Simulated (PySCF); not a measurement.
Method: PBE-D3(BJ)/def2-TZVP // PBE0-D3(BJ)/def2-TZVP (PySCF 2.14.0).

```python
import json, numpy as np
from pyscf import gto, dft
from fastk import lowrank_exchange
atoms = """
C     -0.723025    -1.063230    -0.864093
C      0.053946    -0.179589    -0.231473
C     -0.411638     1.195522     0.122753
N      1.380413    -0.420919     0.097337
H     -1.724314    -0.794146    -1.168367
H     -0.370703    -2.057973    -1.112437
H     -0.364350     1.354400     1.205750
H     -1.438838     1.355562    -0.199887
H      0.227388     1.949691    -0.345547
H      1.709334     0.048588     0.925861
H      1.661785    -1.387907     0.068864
"""
def scf(charge, spin, dm0=None):
    mol = gto.M(atom=atoms, basis='def2-tzvp', ecp={}, charge=charge, spin=spin, verbose=4, max_memory=1540)
    mf = dft.KS(mol, xc='pbe').density_fit(auxbasis="def2-universal-jkfit")
    mf.disp = 'd3bj'
    mf.grids.level = 3
    mf.conv_tol = 1e-8
    mf.max_cycle = 60
    mf.kernel(dm0)
    if not mf.converged:
        mf = mf.newton().run(mf.mo_coeff, mf.mo_occ).undo_soscf()
    return mf
mf = scf(0, 0)
lowrank_exchange(mf)  # same exchange matrices as the stock routine, built faster for response steps
e, occ = np.ravel(mf.mo_energy), np.ravel(mf.mo_occ)
ev = 27.211386245988
occupied, empty = np.sort(e[occ > 0]) * ev, np.sort(e[occ == 0]) * ev
print("highest occupied levels (eV):", np.round(occupied[-6:], 3))
print("lowest empty levels (eV):", np.round(empty[:6], 3))
res = dict(converged=bool(mf.converged), energy=mf.e_tot, dispersion=float(mf.get_dispersion()) if mf.do_disp() else 0.0, nlc=bool(mf.do_nlc()), nao=mf.mol.nao, cycles=mf.cycles,
           occupied=occupied[-8:].tolist(), empty=empty[:8].tolist(), dipole=mf.dip_moment().tolist(), s2=float(mf.spin_square()[0]),
           mulliken=mf.mulliken_pop(verbose=3)[1].tolist(), meta_lowdin=mf.mulliken_meta(verbose=3)[1].tolist())
mf.grids = dft.gen_grid.Grids(mf.mol).set(level=1).build()  # coarser grid for the response steps
res["stable_to_uks"] = bool(mf.stability(internal=False, external=True, return_status=True)[3])
json.dump(res, open("result.json", "w"))
```

Output (fastk is a local helper that only speeds up exchange builds; the second block of atomic charges is the meta-Löwdin one):

```
nuclear repulsion = 121.756470225036
number of shells = 72
number of NR pGTOs = 240
number of NR cGTOs = 166
basis = def2-tzvp
ecp = {}

******** <class 'pyscf.df.df_jk.DFRKS'> ********
method = DFRKS
initial guess = minao
damping factor = 0
level_shift factor = 0
DIIS = <class 'pyscf.scf.diis.CDIIS'>
diis_start_cycle = 1
diis_space = 8
diis_damp = 0
SCF conv_tol = 1e-08
SCF conv_tol_grad = None
SCF max_cycles = 60
direct_scf = False
XC library pyscf.dft.libxc version 7.1.2
    S. Lehtola, C. Steigemann, M. J. T. Oliveira, and M. A. L. Marques,  SoftwareX 7, 1–5 (2018)
XC functionals = pbe
    J. P. Perdew, K. Burke, and M. Ernzerhof,  Phys. Rev. Lett. 77, 3865 (1996)
    J. P. Perdew, K. Burke, and M. Ernzerhof,  Phys. Rev. Lett. 78, 1396 (1997)
    J. P. Perdew, K. Burke, and M. Ernzerhof,  Phys. Rev. Lett. 77, 3865 (1996)
    J. P. Perdew, K. Burke, and M. Ernzerhof,  Phys. Rev. Lett. 78, 1396 (1997)
radial grids:
    Treutler-Ahlrichs [JCP 102, 346 (1995); DOI:10.1063/1.469408] (M4) radial grids

becke partition: Becke, JCP 88, 2547 (1988); DOI:10.1063/1.454033
grids dens level: 3
symmetrized grids: False
small_rho_cutoff = 0
Initial guess from minao.
tot grids = 124912
Calc dispersion correction with DFTD3.
Parameters: xc=pbe, version=d3bj, atm=False
init E= -173.298323366125
  HOMO = -0.265534459273852  LUMO = -0.069958309242125  gap/eV = 5.32190
cycle= 1 E= -173.011754506429  delta_E= 0.287  |g|= 0.607  |ddm|= 2.33
  HOMO = -0.0748806674600644  LUMO = 0.0259524951855639  gap/eV = 2.74381
cycle= 2 E= -172.875335969577  delta_E= 0.136  |g|= 0.923  |ddm|= 1.87
  HOMO = -0.178226864499933  LUMO = -0.00035489905696399  gap/eV = 4.84014
cycle= 3 E= -173.104849624583  delta_E= -0.23  |g|= 0.104  |ddm|= 1.42
  HOMO = -0.176309260473499  LUMO = -0.0019827310334265  gap/eV = 4.74367
cycle= 4 E= -173.106119445401  delta_E= -0.00127  |g|= 0.0833  |ddm|= 0.152
  HOMO = -0.174044172956624  LUMO = 0.000254131460356417  gap/eV = 4.74290
cycle= 5 E= -173.107909499314  delta_E= -0.00179  |g|= 0.0143  |ddm|= 0.0677
  HOMO = -0.174824220773594  LUMO = -5.97866632708857e-05  gap/eV = 4.75558
cycle= 6 E= -173.10795161491  delta_E= -4.21e-05  |g|= 0.00432  |ddm|= 0.014
  HOMO = -0.174712587945489  LUMO = -8.71735976890434e-05  gap/eV = 4.75180
cycle= 7 E= -173.107955624597  delta_E= -4.01e-06  |g|= 0.000851  |ddm|= 0.00365
  HOMO = -0.174672587690846  LUMO = -4.10356960334601e-05  gap/eV = 4.75197
cycle= 8 E= -173.107955750031  delta_E= -1.25e-07  |g|= 0.000472  |ddm|= 0.000979
  HOMO = -0.174697291577012  LUMO = -6.68098374010056e-05  gap/eV = 4.75194
cycle= 9 E= -173.107955800063  delta_E= -5e-08  |g|= 5.13e-05  |ddm|= 0.000303
  HOMO = -0.174695367351578  LUMO = -6.5143596567998e-05  gap/eV = 4.75193
cycle= 10 E= -173.107955800953  delta_E= -8.9e-10  |g|= 7.52e-06  |ddm|= 9.21e-05
  HOMO = -0.174694936502384  LUMO = -6.49584184107557e-05  gap/eV = 4.75192
Extra cycle  E= -173.107955800903  delta_E= 5.02e-11  |g|= 1.55e-05  |ddm|= 2.86e-05
converged SCF energy = -173.107955800903
highest occupied levels (eV): [-10.31   -9.564  -9.308  -8.492  -7.597  -4.754]
lowest empty levels (eV): [-2.000e-03  3.600e-01  1.413e+00  1.770e+00  2.048e+00  2.649e+00]
Calc dispersion correction with DFTD3.
Parameters: xc=pbe, version=d3bj, atm=False
Dipole moment(X, Y, Z, Debye):  0.80712,  0.16905,  1.36444
 ** Mulliken atomic charges  **
charge of    0C =     -0.36551
charge of    1C =      0.16919
charge of    2C =     -0.37679
charge of    3N =     -0.41733
charge of    4H =      0.10421
charge of    5H =      0.09005
charge of    6H =      0.11432
charge of    7H =      0.12024
charge of    8H =      0.12920
charge of    9H =      0.21626
charge of   10H =      0.21616
 ** Mulliken atomic charges  **
charge of    0C =     -0.39356
charge of    1C =      0.12728
charge of    2C =     -0.36082
charge of    3N =     -0.44130
charge of    4H =      0.11989
charge of    5H =      0.10956
charge of    6H =      0.11820
charge of    7H =      0.12964
charge of    8H =      0.12712
charge of    9H =      0.23089
charge of   10H =      0.23310
tot grids = 37968
rhf_real2complex: lowest eigs of H = [0.64723269 0.65181456 0.65780639]
<class 'pyscf.df.df_jk.DFRKS'> wavefunction is stable in the real -> complex stability analysis
rhf_external: lowest eigs of H = [0.11624684 0.17475399 0.21903169]
<class 'pyscf.df.df_jk.DFRKS'> wavefunction is stable in the RHF/RKS -> UHF/UKS stability analysis
```

Cost: around 60 core-seconds (rough).
